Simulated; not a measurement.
**One elementary step**

Start structure (CH7ClGe, closed shell), relaxed at PBE0-D4/def2-TZVP:

```xyz
10
angstrom
Ge -0.4826 -0.8077 -0.6411
Cl 1.5629 -1.1525 -1.2668
H -1.3662 -1.3004 -1.7970
H -0.6945 -1.6644 0.6155
C -0.6752 1.0921 -0.3026
H 2.0179 -0.3755 1.7174
H 1.7738 -0.1556 2.3885
H -1.6976 1.3128 0.0100
H 0.0126 1.3979 0.4855
H -0.4511 1.6536 -1.2095
```

The step: CH₅ClGe ([CH3][GeH2][Cl]) + H₂ → CH₆Ge ([CH3][GeH3]) + HCl; bonds formed: Ge1–H7, Cl2–H6; bonds broken: Ge1–Cl2, H6–H7. Program: an electronic-structure code. Basis: def2-TZVPP and def2-QZVPP. Cores are frozen in the correlated methods. Filled d shells of the heavier atoms are correlated. The def2 sets are not built for correlating such inner shells, so the correlated values are less sure here. Extrapolation: Hartree–Fock as exp(−7.88 √X), correlation as X^−2.97. Energies below are by CCSD(T) at an estimated basis limit (MP2 extrapolated from triple and quadruple zeta, plus CCSD(T) − MP2 in triple zeta).

Problem. What are the electronic barrier and the energy of the step, from the start structure to the end structure? (To be estimated.)

Solution. Computed: Barrier 221.4 kJ/mol; step energy 55.8 kJ/mol (uphill); reverse barrier, their difference, 165.5 kJ/mol. Barrier and step energy count from the start structure, the reverse barrier from the end structure.

The saddle point: One imaginary mode of 849i cm⁻¹.
```json
{"pair": "Ge1–H7", "start (Å)": "3.83", "saddle (Å)": "1.85", "end (Å)": "1.55"}
{"pair": "Cl2–H6", "start (Å)": "3.12", "saddle (Å)": "1.79", "end (Å)": "1.29"}
{"pair": "Ge1–Cl2", "start (Å)": "2.17", "saddle (Å)": "2.66", "end (Å)": "4.14"}
{"pair": "H6–H7", "start (Å)": "0.75", "saddle (Å)": "0.87", "end (Å)": "1.91"}
```

Zero-point energy (harmonic, PBE0-D4): ZPE is 171.6 kJ/mol at the start and 176.2 kJ/mol at the saddle, so the barrier goes from 221.4 to 225.9 kJ/mol.

The T1 diagnostic stays at or below 0.012.

Labels in which every atom is bracketed show which atoms are joined, not bond orders.

For scale, one of the runs: CCSD(T)/def2-TZVPP, 219 basis functions, launched by `dft run in.yaml --threads 4 --pin off --events-out ev --progress --plain --max-ram 9574MiB`. Time: 110 s of wall clock on 4 CPU threads of an Arm Neoverse V1; the host was shared. Peak host memory: 3.2 GiB.
